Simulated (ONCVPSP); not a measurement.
**Cutoff test, americium (Am), ONCV**

| Property | Result |
| --- | --- |
| Element | americium (Am) |
| Generator | ONCVPSP 4.0.1 |
| Type | optimised norm-conserving Vanderbilt (ONCV) |
| Functional | BLYP |
| Relativity | non-relativistic |
| Frozen core | [Xe] 4f14 5d10 5f6 |
| Valence charge | 11 |
| Reference configuration | 6s2 6p6 6d1 7s1 (charge +1) |
| Partial waves | 6s+7s: rc 2.70 bohr, ncon 4, nbas 7, qcut 3.7 1/bohr, 2 projectors; 6p: rc 2.10 bohr, ncon 4, nbas 7, qcut 4.7 1/bohr, 2 projectors, debl 3 Ha; 6d: rc 2.75 bohr, ncon 4, nbas 7, qcut 3.8 1/bohr, 2 projectors, debl 1.9 Ha |
| Local potential | polynomial inside 1.80 bohr (lpopt 2, dvloc0 0 Ha) |
| Core correction | Teter function, fcfact 2.5, rcfact 1.65 |

**Question.** For each optimised wave give the share of its norm inside rc, the residual kinetic energy above qcut (Ha) and the cutoffs (Ha) for errors of 10, 1, 0.1 and 0.01 mHa per electron.

**Answer.**

```csv
wave,norm inside rc,residual KE,10 mHa,1 mHa,0.1 mHa,0.01 mHa
6s,0.969,1.2e-04,2.0,5.3,7.8,17.0
7s,0.108,2.2e-04,1.9,5.5,9.1,21.2
6p,0.724,8.4e-04,7.1,11.1,29.6,35.9
p projector 2,0.104,2.9e-03,9.1,15.0,38.0,45.3
6d,0.585,4.8e-05,4.2,5.6,7.0,10.5
d projector 2,0.183,3.9e-04,5.2,6.6,10.6,20.3
```

The occupied waves need 11 Ha and 30 Ha for 1 and 0.1 mHa. Note: no bound ghost flagged; GHOST(+) flagged for s at 78.8 eV.

Cost: the ONCVPSP run behind this took 5.7 s of wall time on one thread (processor not recorded).
